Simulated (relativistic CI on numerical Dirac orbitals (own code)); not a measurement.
## Inner-shell lines of Yb47+

Computed by Dirac-Coulomb-Breit CI, KLI orbitals optimised for each configuration, model QED, unscaled Slater integrals (own radial code, finite nucleus).

CI space (outside the closed core 1s2 2s2 3s2 3p6): 2p6 3d5, 2p5 3d6, 2p5 3d5 4s. Levels of other configurations are missing.

The table holds the strongest lines. The upper levels have an inner-shell vacancy. Auger decay, open to those above the ionisation limit, is not computed, and radiative decays to configurations outside the model are missing too. Absolute energies can be off by a few tenths of a per cent, so close lines can change order. LS names give the leading component, which can be well under half, for lower levels too. Brackets number the levels in order of energy.

```csv
λ (Å),Upper,Lower,A (s⁻¹),gA (s⁻¹)
1.6255,2p5 3d6 2F°_7/2 [146],2p6 3d5 2G_7/2 [34],7.60e+14,6.08e+15
1.62474,2p5 3d6 4D°_7/2 [43],2p6 3d5 4P_5/2 [1],7.01e+14,5.61e+15
1.62449,2p5 3d6 2I°_13/2 [108],2p6 3d5 2I_13/2 [15],9.78e+14,1.37e+16
1.62387,2p5 3d6 2F°_7/2 [79],2p6 3d5 2F_7/2 [9],9.48e+14,7.59e+15
1.62374,2p5 3d6 4G°_11/2 [107],2p6 3d5 2I_11/2 [12],6.39e+14,7.66e+15
1.62372,2p5 3d6 4F°_9/2 [114],2p6 3d5 2H_9/2 [19],6.96e+14,6.96e+15
1.62368,2p5 3d6 2G°_9/2 [130],2p6 3d5 2G_9/2 [25],1.04e+15,1.04e+16
1.62348,2p5 3d6 2G°_9/2 [73],2p6 3d5 4G_9/2 [6],7.38e+14,7.38e+15
1.6226,2p5 3d6 2P°_3/2 [154],2p6 3d5 2D_5/2 [37],1.45e+15,5.82e+15
1.62233,2p5 3d6 2H°_11/2 [74],2p6 3d5 2H_11/2 [4],1.54e+15,1.85e+16
1.62202,2p5 3d6 2F°_5/2 [129],2p6 3d5 2G_7/2 [23],1.15e+15,6.92e+15
1.62201,2p5 3d6 2D°_5/2 [45],2p6 3d5 4P_5/2 [1],1.84e+15,1.10e+16
1.62154,2p5 3d6 2P°_3/2 [46],2p6 3d5 4P_5/2 [1],1.53e+15,6.11e+15
1.62126,2p5 3d6 2F°_7/2 [150],2p6 3d5 2G_9/2 [32],1.57e+15,1.26e+16
1.62112,2p5 3d6 2G°_9/2 [83],2p6 3d5 4G_9/2 [6],5.85e+14,5.85e+15
1.62103,2p5 3d6 2D°_5/2 [147],2p6 3d5 2F_7/2 [29],1.30e+15,7.83e+15
1.6209,2p5 3d6 2F°_7/2 [136],2p6 3d5 2G_9/2 [25],1.38e+15,1.10e+16
1.62086,2p5 3d6 4F°_3/2 [86],2p6 3d5 4D_5/2 [7],1.40e+15,5.62e+15
1.6207,2p5 3d6 2G°_9/2 [148],2p6 3d5 2H_11/2 [30],1.66e+15,1.66e+16
1.62037,2p5 3d6 4D°_7/2 [84],2p6 3d5 4G_9/2 [6],7.14e+14,5.71e+15
1.6201,2p5 3d6 2F°_7/2 [120],2p6 3d5 4G_9/2 [14],1.26e+15,1.01e+16
1.62009,2p5 3d6 4D°_7/2 [85],2p6 3d5 4G_9/2 [6],8.74e+14,6.99e+15
1.62003,2p5 3d6 2H°_11/2 [124],2p6 3d5 2I_13/2 [15],1.72e+15,2.06e+16
1.61998,2p5 3d6 2G°_9/2 [83],2p6 3d5 2H_11/2 [4],9.93e+14,9.93e+15
1.61996,2p5 3d6 2D°_5/2 [82],2p6 3d5 4G_7/2 [3],1.43e+15,8.58e+15
1.61932,2p5 3d6 2H°_9/2 [122],2p6 3d5 2I_11/2 [12],1.04e+15,1.04e+16
1.43894,2p5 3d6 2I°_13/2 [166],2p6 3d5 2I_13/2 [15],6.18e+14,8.65e+15
1.43782,2p5 3d6 4F°_9/2 [156],2p6 3d5 2H_11/2 [4],9.88e+14,9.88e+15
1.43712,2p5 3d6 2G°_7/2 [215],2p6 3d5 2D_5/2 [37],9.34e+14,7.47e+15
1.43686,2p5 3d6 2F°_7/2 [200],2p6 3d5 2G_9/2 [32],7.15e+14,5.72e+15
1.43674,2p5 3d6 2G°_9/2 [196],2p6 3d5 2H_11/2 [30],6.94e+14,6.94e+15
1.43664,2p5 3d6 2F°_7/2 [204],2p6 3d5 2G_7/2 [34],7.25e+14,5.80e+15
1.43653,2p5 3d6 2H°_11/2 [197],2p6 3d5 2H_11/2 [30],1.13e+15,1.35e+16
1.43612,2p5 3d6 2H°_11/2 [172],2p6 3d5 2I_13/2 [15],1.07e+15,1.28e+16
1.4361,2p5 3d6 2D°_5/2 [216],2p6 3d5 2D_5/2 [37],1.01e+15,6.07e+15
```

Time and hardware: the run behind this took 1.1 s of wall time on one thread (processor not recorded).
